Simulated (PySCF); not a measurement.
Trends in electronic spectra. The calculation used TDDFT B3LYP/def2-SVPD, vertical, gas phase, core orbitals frozen in the response in PySCF 2.14.0, density-fitted response routines. Geometries: GFN2-xTB; one conformer of each isolated species. Triplets are in the Tamm–Dancoff approximation. 'Strongest' means the level of largest summed f among the lowest 8 singlets; it needn't be the same kind of state in each.

Question: Rank by computed lowest triplet energy, lowest first.
A. `Cc1cc(Cl)ccp1`
B. `FC(F)(F)c1cpco1`
C. `n1nc(no1)F`
D. `FC(F)(F)p1[pH][pH]1`

Answer: A (3.11 eV), B (3.33 eV), C (4.35 eV), D (4.57 eV).

```json
{"SMILES": "Cc1cc(Cl)ccp1", "T1 (eV)": "3.11", "α (au)": "110.6", "HOMO (eV)": "-6.75", "f (strongest)": "0.44", "S1 (eV)": "4.53", "gap (eV)": "4.95", "S1 mainly": "H→L+1 (56%)"}
{"SMILES": "FC(F)(F)c1cpco1", "T1 (eV)": "3.33", "α (au)": "74.1", "HOMO (eV)": "-7.36", "f (strongest)": "0.31", "S1 (eV)": "5.42", "gap (eV)": "5.59", "S1 mainly": "H→L (87%)"}
{"SMILES": "Fc1nnon1", "T1 (eV)": "4.35", "α (au)": "34.1", "HOMO (eV)": "-9.67", "f (strongest)": "0.06", "S1 (eV)": "5.51", "gap (eV)": "6.86", "S1 mainly": "H-1→L (99%)"}
{"SMILES": "FC(F)(F)p1[pH][pH]1", "T1 (eV)": "4.57", "α (au)": "88.0", "HOMO (eV)": "-7.63", "f (strongest)": "0.01", "S1 (eV)": "5.44", "gap (eV)": "6.37", "S1 mainly": "H→L (83%)"}
```

H and L stand for HOMO and LUMO.

- `Cc1cc(Cl)ccp1`: Löwdin shares by element: HOMO carbon 29% or more, phosphorus 28%, chlorine 16% (atoms not listed hold the other 28%); LUMO carbon 46% or more, phosphorus 33% (atoms not listed hold the other 20%).
- `FC(F)(F)c1cpco1`: Löwdin shares by element: HOMO carbon 49% or more, phosphorus 28%, oxygen 9%; LUMO carbon 38% or more, phosphorus 28%, oxygen 18% (atoms not listed hold the other 16%).
- `Fc1nnon1`: Löwdin shares by element: HOMO nitrogen 30% or more, carbon 21%, oxygen 17%, fluorine 15% (atoms not listed hold the other 17%); LUMO nitrogen 72%, oxygen 19%.
- `FC(F)(F)p1[pH][pH]1`: Löwdin shares by element: HOMO phosphorus 87%, hydrogen 5% or more; LUMO phosphorus 88%.

Timing: 4 timed runs behind this (TDDFT B3LYP/def2-SVPD; inputs of 6 to 14 atoms) took 14 to 56 s of wall time each, on one thread of Arm Neoverse V1 (where recorded). Some hosts were shared, so the times are rough.
